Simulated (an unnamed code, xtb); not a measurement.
PBE against PBE0 for Sn(Et)4, multiplicity 1. Each level is taken at its own relaxed geometries (xtb for GFN2-xTB; the unnamed code for the rest; where no basis is named, def2-SVP with def2 ECPs; DFT functionals carry a dispersion term only where D3 is named).

The structure compared is the lowest at PBE0 among those that both levels reach and that pass the checks made (modes over 15 cm⁻¹, clear bonding, no singlet with degenerate open orbitals and, where defined, T1 under 0.022 for singlets or 0.03 for open shells and <S²> within 0.1 of the pure value). Its geometry at PBE:

```xyz
29

C     -2.9381     0.4875     0.7591
C     -2.1507     0.4737    -0.5548
Sn    -0.0316    -0.0950    -0.3622
C      0.8401     0.9118     1.3907
C      2.3150     0.5742     1.6276
C      1.0600     0.5346    -2.1660
C      1.0578     2.0478    -2.4008
C      0.1784    -2.2721    -0.1112
C     -0.3837    -2.8235     1.2026
H     -2.9641    -0.5121     1.2417
H     -2.5006     1.1899     1.4992
H     -3.9952     0.7977     0.6067
H     -2.6058    -0.2280    -1.2858
H     -2.1670     1.4750    -1.0357
H      0.2212     0.6349     2.2702
H      0.6984     2.0036     1.2439
H      2.4715    -0.5126     1.7935
H      2.7262     1.0975     2.5187
H      2.9520     0.8622     0.7647
H      2.0965     0.1476    -2.0681
H      0.6078    -0.0042    -3.0255
H      1.5264     2.5999    -1.5589
H      1.6173     2.3286    -3.3200
H      0.0293     2.4503    -2.5168
H     -0.3140    -2.7463    -0.9866
H      1.2616    -2.4991    -0.2057
H      0.1007    -2.3625     2.0891
H     -1.4743    -2.6393     1.2998
H     -0.2352    -3.9222     1.2905
```
Charge 0, spin multiplicity 1.

| quantity | GFN2-xTB | PBE | PBE0 |
|---|---|---|---|
| C[CH2][Sn]([CH2]C)([CH2]C)[CH2]C (C2) above C[CH2][Sn]([CH2]C)([CH2]C)[CH2]C (C1) [another conformation or arrangement] (kcal/mol) | - | 0.2 | [?] |
| mean C–C bond (Å) | 1.516 | 1.532 | [?] |
| mean C–H bond (Å) | 1.088 | 1.111 | [?] |
| mean C–Sn bond (Å) | 2.234 | 2.201 | [?] |
| highest mode (cm⁻¹) | 3036 | 3050 | [?] |
| harmonic zero-point energy (kcal/mol) | 160.67 | 157.56 | [?] |

Task: Estimate the withheld PBE0 values from the levels shown.

Result: 
- C[CH2][Sn]([CH2]C)([CH2]C)[CH2]C (C2) above C[CH2][Sn]([CH2]C)([CH2]C)[CH2]C (C1) [another conformation or arrangement] (kcal/mol), PBE0: 0.3
- mean C–C bond (Å), PBE0: 1.524
- mean C–H bond (Å), PBE0: 1.103
- mean C–Sn bond (Å), PBE0: 2.176
- highest mode (cm⁻¹), PBE0: 3140
- harmonic zero-point energy (kcal/mol), PBE0: 162.80

PBE − PBE0: C[CH2][Sn]([CH2]C)([CH2]C)[CH2]C (C2) above C[CH2][Sn]([CH2]C)([CH2]C)[CH2]C (C1) [another conformation or arrangement] (kcal/mol) -0.1; mean C–C bond (Å) +0.008; mean C–H bond (Å) +0.008; mean C–Sn bond (Å) +0.025; highest mode (cm⁻¹) -90; harmonic zero-point energy (kcal/mol) -5.23.

A dash: that level gave no like point that passes the checks.

Energy differences are electronic, without zero-point terms. The ab initio and DFT runs are restricted. PBE started from a stationary point reached with GFN2-xTB; PBE0 started from a stationary point reached with GFN2-xTB. Only some starts were tried; other isomers or loose complexes may lie lower. Modes are matched by rank, not by symmetry. 

PBE0 is itself an approximate functional, so these are differences between two approximations. Differences are taken before rounding.
Bonds are judged by distance (1.2 times the sum of covalent radii, 1.32 for bridging hydrogen, 1.5 where pieces are held stiffly; atoms across a flat four-ring of two O, N, S or halogen bridges, and doubly bridged s-block atoms, are not joined).
